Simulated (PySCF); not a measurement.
Isomers of C6H12Se.

All values: B3LYP/def2-SVPD (PySCF) at PBE0-D3(BJ)/def2-SVP geometries, gas phase, one conformer each. Core orbitals are frozen in the response; Δα² is half the sum of the squared differences of the principal polarisabilities. The calculation is non-relativistic, for selenium too.

(1) Rank by polarisability anisotropy Δα, highest first.
A. `[CH3:1][CH:2]([CH3:3])[C@@H:4]1[CH2:5][CH2:6][Se:7]1` with C1–C2–C4–C5 169°, C2–C4–C5–C6 -141°, C4–C5–C6–Se7 20°, C5–C6–Se7–C4 -16°, C2–C4–Se7–C6 138°
B. `[CH3:1][CH2:2][CH2:3][C@@H:4]1[CH2:5][C@@H:6]1[SeH:7]` with C1–C2–C3–C4 180°, C2–C3–C4–C5 158°, C5–C6–Se7–H -149°
C. `[CH2:1]=[CH:2][CH2:3][CH2:4][Se:5][CH2:6][CH3:7]` with C1–C2–C3–C4 -117°, C2–C3–C4–Se5 179°, C3–C4–Se5–C6 64°, C4–Se5–C6–C7 63°
D. `[CH3:1][CH2:2][CH2:3][C@@H:4]1[CH2:5][CH2:6][Se:7]1` with C1–C2–C3–C4 180°, C2–C3–C4–C5 171°, C3–C4–C5–C6 -98°, C4–C5–C6–Se7 -19°, C5–C6–Se7–C4 15°, C3–C4–Se7–C6 103°
E. `[SeH:1][CH2:2][CH:3]1[CH2:4][CH2:5][CH2:6][CH2:7]1` with H–Se1–C2–C3 70°, Se1–C2–C3–C4 -61°, C2–C3–C4–C5 116°, C3–C4–C5–C6 33°, C4–C5–C6–C7 -42°, C5–C6–C7–C3 36°
F. `[CH3:1][CH2:2][CH2:3][CH2:4][C:5]([CH3:6])=[Se:7]` with C1–C2–C3–C4 61°, C2–C3–C4–C5 59°, C3–C4–C5–C6 65°

Answers

(1) C (6.59 Å³), F (4.61 Å³), A (4.09 Å³), D (3.58 Å³), B (3.23 Å³), E (2.73 Å³).

All values together:

```csv
SMILES,μ (D),HOMO (eV),LUMO (eV),α (Å³),Δα (Å³),ΔSCF removal energy (eV)
[SeH]CC1CCCC1,1.55,-6.23,-0.19,14.50,2.73,8.61
CCC[C@@H]1C[C@@H]1[SeH],1.47,-6.24,-0.16,14.84,3.23,8.53
CCC[C@@H]1CC[Se]1,1.79,-5.81,-0.71,14.92,3.58,–
C=CCC[Se]CC,1.54,-5.84,-0.29,15.87,6.59,8.03
CCCCC(C)=[Se],2.87,-5.76,-2.39,15.49,4.61,8.03
CC(C)[C@@H]1CC[Se]1,1.89,-5.79,-0.72,14.91,4.09,–
CCC[C@@H]1C[C@H]1[SeH],1.50,-6.24,-0.19,14.90,3.95,8.58
```

Conformers: `[SeH:1][CH2:2][CH:3]1[CH2:4][CH2:5][CH2:6][CH2:7]1` with H–Se1–C2–C3 70°, Se1–C2–C3–C4 -61°, C2–C3–C4–C5 116°, C3–C4–C5–C6 33°, C4–C5–C6–C7 -42°, C5–C6–C7–C3 36°; `[CH3:1][CH2:2][CH2:3][C@@H:4]1[CH2:5][C@@H:6]1[SeH:7]` with C1–C2–C3–C4 180°, C2–C3–C4–C5 158°, C5–C6–Se7–H -149°; `[CH3:1][CH2:2][CH2:3][C@@H:4]1[CH2:5][CH2:6][Se:7]1` with C1–C2–C3–C4 180°, C2–C3–C4–C5 171°, C3–C4–C5–C6 -98°, C4–C5–C6–Se7 -19°, C5–C6–Se7–C4 15°, C3–C4–Se7–C6 103°; `[CH2:1]=[CH:2][CH2:3][CH2:4][Se:5][CH2:6][CH3:7]` with C1–C2–C3–C4 -117°, C2–C3–C4–Se5 179°, C3–C4–Se5–C6 64°, C4–Se5–C6–C7 63°; `[CH3:1][CH2:2][CH2:3][CH2:4][C:5]([CH3:6])=[Se:7]` with C1–C2–C3–C4 61°, C2–C3–C4–C5 59°, C3–C4–C5–C6 65°; `[CH3:1][CH:2]([CH3:3])[C@@H:4]1[CH2:5][CH2:6][Se:7]1` with C1–C2–C4–C5 169°, C2–C4–C5–C6 -141°, C4–C5–C6–Se7 20°, C5–C6–Se7–C4 -16°, C2–C4–Se7–C6 138°; `[CH3:1][CH2:2][CH2:3][C@@H:4]1[CH2:5][C@H:6]1[SeH:7]` with C1–C2–C3–C4 -63°, C2–C3–C4–C5 160°, C5–C6–Se7–H -77°.

A dash marks a removal energy that wasn't run or isn't settled.

Time and hardware: 7 timed runs behind this (TDDFT B3LYP/def2-SVPD; inputs of 19 atoms) needed 47 s to 2.6 min of wall time each (median 2 min), on one thread of Intel Xeon 6975P-C (where recorded). Some hosts were shared with other jobs, which can slow a run.
